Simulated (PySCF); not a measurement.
Match the calculated data to a structure.

All candidates are C5H6F2O.

- Couplings: largest of the computed one-bond spin–spin couplings (means over like bonds): 19F–13C -318.0 (×2), 13C–1H +219.7, 13C–1H +180.7 (×2), 13C–1H +175.0, 13C–1H +155.6 (×2), 13C–13C +110.0, 13C–13C +109.7, 13C–13C +50.3 Hz [B3LYP/pcJ-1, spin–dipole term left out for some pairs]
- NMR, other nuclei: isotropic shieldings of nuclei other than C and H, by class: 222 (1 O), 283 (2 F) ppm [GIAO PBE0/pcSseg-1]
- UV, first state: lowest singlet excitation: 5.97 eV (208 nm, f = 0.000) [TDDFT wB97X-D/def2-SVPD]
- 1H NMR: chemical shifts (computed TMS as zero) by class: 6.02 (1 H), 5.37 (1 H), 5.10 (2 H), 4.32 (2 H) ppm [GIAO PBE0/pcSseg-1]
- Rotational structure: rotational constants A, B, C: 4.009, 1.018, 0.942 GHz [PBE0-D3(BJ)/def2-SVP]
- 13C NMR: chemical shifts (computed TMS as zero) by class: 224.5 (1 C), 119.7 (1 C), 90.7 (1 C), 80.6 (1 C), 65.8 (1 C) ppm [GIAO PBE0/pcSseg-1]

Gas-phase values; electronic properties from PySCF, density fitting. Levels stand in brackets. Geometry: PBE0-D3(BJ)/def2-SVP, one conformer, isolated molecule. NMR values are class means; diastereotopic atoms form classes of their own.

Question: Which candidate is it?
A. `C=C=CCOC(F)F`
B. `C=C1C[C@@H]1OC(F)F`
C. `FC(F)/C=C\[C@@H]1CO1`
D. `C=C/C=C/OC(F)F`

Answer: A. It is `C=C=CCOC(F)F`. Numbering: `[CH2:1]=[C:2]=[CH:3][CH2:4][O:5][CH:6]([F:7])[F:8]`. Its formula, C5H6F2O, gives 2 degrees of unsaturation: 0 rings and 2 π bonds in the structure found. 5 carbons fall into 5 classes; from least to most shielded: central carbon of cumulated double bonds [C2] (224.5 ppm), CHF2 carbon [C6] (119.7 ppm), outer carbon of cumulated double bonds [C3] (90.7 ppm), outer carbon of cumulated double bonds [C1] (80.6 ppm), sp3 carbon bound to oxygen [C4] (65.8 ppm). Hydrogen classes from least to most shielded: 1 H on a CHF2 carbon, C6 (6.02 ppm), 1 H on an outer carbon of cumulated double bonds, C3 (5.37 ppm), 2 H on an outer carbon of cumulated double bonds, C1 (5.10 ppm), 2 H on an sp3 carbon bound to oxygen, C4 (4.32 ppm). The other shieldings belong to: 222 ppm, ether oxygen [O5]; 283 ppm, fluorine of a CF2 group [F7/F8]. The couplings run between: -318.0 Hz, fluorine of a CF2 group [F7] and CHF2 carbon [C6] (with 1 like pair); +219.7 Hz, CHF2 carbon [C6] and its hydrogen; +180.7 Hz, outer carbon of cumulated double bonds [C1] and its hydrogen (with 1 like pair); +175.0 Hz, outer carbon of cumulated double bonds [C3] and its hydrogen; +155.6 Hz, sp3 carbon bound to oxygen [C4] and its hydrogen (with 1 like pair); +110.0 Hz, outer carbon of cumulated double bonds [C1] and central carbon of cumulated double bonds [C2]; +109.7 Hz, central carbon of cumulated double bonds [C2] and outer carbon of cumulated double bonds [C3]; +50.3 Hz, outer carbon of cumulated double bonds [C3] and sp3 carbon bound to oxygen [C4]. The optimised geometry has point group C1 and is an asymmetric top.

The others, at the same levels:
- `C=C/C=C/OC(F)F` fails: its computed 13C shifts are 150.9 (1 C), 140.1 (1 C), 123.1 (1 C), 119.0 (1 C), 117.4 (1 C) ppm, 1H shifts are 6.56 (1 H), 6.23 (1 H), 5.98 (1 H), 5.75 (1 H), 5.42 (1 H), 5.30 (1 H) ppm and rotational constant A is 5.842 GHz (against 4.009 GHz).
- `C=C1C[C@@H]1OC(F)F` fails: its computed 13C shifts are 139.2 (1 C), 122.4 (1 C), 118.3 (1 C), 49.5 (1 C), 12.7 (1 C) ppm, 1H shifts are 6.22 (1 H), 6.00 (1 H), 5.86 (1 H), 3.51 (1 H), 1.58 (1 H), 1.57 (1 H) ppm and lowest singlet excitation is 6.23 eV (199 nm, f = 0.001) (against 5.97 eV).
- `FC(F)/C=C\[C@@H]1CO1` fails: its computed 13C shifts are 141.9 (1 C), 136.8 (1 C), 113.5 (1 C), 51.0 (1 C), 49.5 (1 C) ppm, 1H shifts are 7.10 (1 H), 6.04 (1 H), 5.85 (1 H), 3.03 (1 H), 2.78 (1 H), 2.51 (1 H) ppm and lowest singlet excitation is 6.56 eV (189 nm, f = 0.024) (against 5.97 eV).

Each candidate is one conformer, not necessarily the lowest. The conformers computed, where there is a choice (atom-mapped SMILES and torsion angles):
- `[CH2:1]=[C:2]=[CH:3][CH2:4][O:5][CH:6]([F:7])[F:8]`: C2–C3–C4–O5 -124°, C3–C4–O5–C6 70°, C4–O5–C6–F7 70°
- `[CH2:1]=[CH:2]/[CH:3]=[CH:4]/[O:5][CH:6]([F:7])[F:8]`: C1–C2–C3–C4 -179°, C3–C4–O5–C6 -16°, C4–O5–C6–F7 -167°
- `[CH2:1]=[C:2]1[CH2:3][C@@H:4]1[O:5][CH:6]([F:7])[F:8]`: C3–C4–O5–C6 -149°, C4–O5–C6–F7 78°
- `[F:1][CH:2]([F:3])/[CH:4]=[CH:5]\[C@@H:6]1[CH2:7][O:8]1`: F1–C2–C4–C5 157°, C4–C5–C6–C7 61°

One-bond C–F couplings are unscaled; at this level they come out some 30 % too large in size.

Wall time of the runs with 14 atoms in the input: PBE0/pcSseg-1 NMR shielding (4 runs), 15 to 21 s each; B3LYP/pcJ-1 indirect spin-spin coupling, 75 s; PBE0-D3(BJ)/def2-SVP geometry optimisation (2 runs), 78 to 86 s each; TDDFT wB97X-D/def2-SVPD (3 runs), 2 to 3.1 min each. They ran on one thread (processor not recorded). This isn't a like-for-like benchmark.
